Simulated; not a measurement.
Species: Mt. Configuration: [Rn] 5f14 6d7 7s2 (a chosen configuration; the ground configuration is not known).

Calculated with a radial shooting solver on a logarithmic mesh with Libxc functionals: scalar-relativistic Kohn-Sham, revPBE, spin-polarised, spherical densities, finite nucleus; open shells are filled with parallel spins first (spin-orbit coupling, left out, can overturn this in heavy ions); Fermi nuclear charge, rms radius 6.02 fm (estimated from 0.836 A^(1/3) + 0.57 fm).

Energy parts (eV):
total: -1186150.35
kinetic: 1534203.10
electron-nucleus: -3129246.66
Hartree: 426542.33
exchange-correlation: -17649.12

Orbitals (lengths in bohr, moments of r in powers of bohr; r(max) is where P^2 peaks; r(90%) holds 90 % of the orbital's charge):
orbital	occ.	eigenvalue (eV)	r(max)	<r^2>	r(90%)
1s up	1	-178473.4	0.005669	0.0001548	0.0196
1s down	1	-178473.4	0.005669	0.0001548	0.0196
2s up	1	-35844.12	0.03618	0.002259	0.0685
2s down	1	-35844.04	0.03618	0.002259	0.0685
2p up	3	-27453.70	0.03305	0.002286	0.0708
2p down	3	-27453.63	0.03305	0.002286	0.0708
3s up	1	-9527.559	0.1043	0.01464	0.167
3s down	1	-9527.529	0.1043	0.01464	0.167
3p up	3	-7279.217	0.1119	0.01721	0.182
3p down	3	-7279.187	0.1119	0.01721	0.182
3d up	5	-5831.971	0.09254	0.01464	0.173
3d down	5	-5831.913	0.09255	0.01464	0.173
4s up	1	-2673.118	0.2311	0.06554	0.344
4s down	1	-2673.051	0.2311	0.06554	0.344
4p up	3	-1944.657	0.2564	0.08170	0.386
4p down	3	-1944.598	0.2564	0.08170	0.386
4d up	5	-1393.443	0.2590	0.08811	0.408
4d down	5	-1393.371	0.2590	0.08811	0.408
4f up	7	-869.8809	0.2189	0.08038	0.402
4f down	7	-869.8119	0.2189	0.08038	0.402
5s up	1	-668.8827	0.4626	0.2561	0.673
5s down	1	-668.7152	0.4625	0.2561	0.673
5p up	3	-428.8222	0.5266	0.3405	0.780
5p down	3	-428.6812	0.5266	0.3405	0.780
5d up	5	-231.1658	0.5807	0.4427	0.902
5d down	5	-231.0346	0.5808	0.4424	0.901
5f up	7	-49.9946	0.6541	0.7073	1.18
5f down	7	-49.6942	0.6539	0.7011	1.18
6s up	1	-112.1349	0.9321	1.116	1.41
6s down	1	-111.4760	0.9306	1.109	1.41
6p up	3	-51.0705	1.136	1.788	1.81
6p down	3	-49.7665	1.131	1.770	1.80
6d up	5	-6.5330	1.538	4.556	3.03
6d down	2	-4.8932	1.532	4.898	3.17
7s up	1	-8.5521	2.257	7.989	3.90
7s down	1	-7.3049	2.296	8.616	4.07

The highest occupied level is 6d down at -4.893 eV. The electron density at the nucleus is 3.077e+07 e/bohr^3 (large components only). The density falls to 0.001 e/bohr^3 at r = 4.53 bohr. The spin density at the nucleus is 11.7 e/bohr^3 (1s -0.1, 2s -6.5, 3s 2.4, 4s 4.2, 5s 0.7, 6s -98.0, 7s 109.0). Spin moment in Bohr magnetons: 3.

Cost: the calculation behind this took 0.33 s (wall time) on one thread (processor not recorded).
